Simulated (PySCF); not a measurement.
Species: C₅H₅F₃Si.
Structure used (PBE0-D3(BJ)/def2-SVP), in Å, numbered top down from 1:
```
atom  x, y, z in Å
F1     2.3669    0.0413    1.5587
C2     2.0666    0.2103    0.2652
F3     2.7103   -0.7478   -0.4125
F4     2.5645    1.3841   -0.1173
C5     0.5845    0.1168    0.0454
C6    -0.1611    1.1024   -0.4919
Si7   -1.9298    0.4717   -0.5243
C8    -1.4414   -1.1699    0.2364
C9    -0.1103   -1.1312    0.4446
H10    0.2772    2.0507   -0.8062
H11   -2.8548    1.2856    0.3200
H12   -2.4948    0.3665   -1.9029
H13   -2.0448   -2.0414    0.4968
H14    0.4646   -1.9537    0.8826
```

Computed with PySCF at PBE0/pcSseg-1 and PBE0/def2-SVPD, non-relativistic, on one gas-phase PBE0-D3(BJ)/def2-SVP geometry that isn't relaxed in the solvent. The solvent is an IEF-PCM continuum (van der Waals radii × 1.2). Specific hydrogen bonds and non-electrostatic terms are outside this model.

Gas phase at PBE0/pcSseg-1: HOMO -7.43 eV, LUMO -2.12 eV, dipole 2.22 D.

**Question.** What does the continuum do to the energy, the frontier levels and the dipole at PBE0/pcSseg-1 in acetone and acetonitrile?

**Answer.** 
| solvent | ε | E(solvent) − E(gas) (kcal/mol) | polarisation term (kcal/mol) | distortion of the solute (kcal/mol) | HOMO (eV) | LUMO (eV) | dipole (D) |
| --- | --- | --- | --- | --- | --- | --- | --- |
| acetone | 20.49 | -2.36 | -2.58 | 0.22 | -7.27 | -1.95 | 2.65 |
| acetonitrile | 35.69 | -2.44 | -2.68 | 0.24 | -7.26 | -1.95 | 2.67 |

Polarisation term: ½ Σ q·V over the induced surface charges. Distortion: the rise of the solute's own energy as its density leaves the gas-phase optimum. From acetone to acetonitrile the lowering changes by a factor 1.03, Onsager's factor (ε − 1)/(2ε + 1) by 1.03 and ε itself by 1.7.

**Question.** Which radius a makes the point-dipole formula ΔE = −[(ε − 1)/(2ε + 1)]·μ²/a³ give the value in acetonitrile, with the gas-phase dipole?

**Answer.** μ = 0.873 au and |ΔE| = 0.00390 Eh give a = 2.40 Å; the farthest nucleus lies 3.16 Å from the centroid of the nuclei, so such a sphere wouldn't even hold the nuclei. The formula assumes a rigid point dipole at the centre of a sphere.

**Question.** Give the dipole vector in the frame of the coordinates (D, pointing from negative to positive charge), gas and acetonitrile.

**Answer.** Gas (-2.19, -0.16, -0.31), solvent (-2.63, -0.13, -0.40). Its length changes by +20 % and its direction by 2°.

**Question.** Which Hirshfeld charges (PBE0/pcSseg-1) respond most in acetone (means over atoms taken as equivalent)?

**Answer.** 
| atoms | environment | gas (e) | solvent (e) | change |
| --- | --- | --- | --- | --- |
| C5 | fully substituted alkene carbon | -0.034 | -0.041 | -0.007 |
| H13 | vinylic hydrogen | +0.053 | +0.060 | +0.007 |
| H10 | vinylic hydrogen | +0.050 | +0.056 | +0.006 |
| C9 | alkene CH carbon | -0.043 | -0.049 | -0.006 |
| F1/F3/F4 | fluorine of a CF3 group | -0.091 | -0.095 | -0.004 |
| H14 | vinylic hydrogen | +0.052 | +0.056 | +0.004 |

Gas phase at PBE0/def2-SVPD: HOMO -7.45 eV, LUMO -2.14 eV, dipole 2.21 D.

**Question.** What does the continuum do to the energy, the frontier levels and the dipole at PBE0/def2-SVPD in acetone?

**Answer.** 
```tsv
solvent	ε	E(solvent) − E(gas) (kcal/mol)	polarisation term (kcal/mol)	distortion of the solute (kcal/mol)	HOMO (eV)	LUMO (eV)	dipole (D)
acetone	20.49	-2.24	-2.48	0.24	-7.27	-1.96	2.65
```

**Question.** How does the static polarisability (PBE0/def2-SVPD, frozen core, with the continuum's full static response) change?

**Answer.** 
```tsv
medium	isotropic (au)	principal values (au)	⟨r²⟩ of the electrons (bohr²)
gas	83.9	62.7, 84.0, 105.1	1428.1
acetone	112.2	85.1, 113.6, 138.0	1427.6
```

The isotropic value in acetone is 1.34 times the gas-phase one; no cavity-field correction is applied. ⟨r²⟩ is taken about the centre of nuclear charge.

Wall times with 14 atoms in the input: PBE0/pcSseg-1 NMR shielding (3 runs), 21 to 25 s each; TDDFT PBE0/def2-SVPD (2 runs), 36 s to 1.8 min each. They ran on one thread of Arm Neoverse V2. Each time covers all that its run computed. The hosts were shared, so the times are rough.
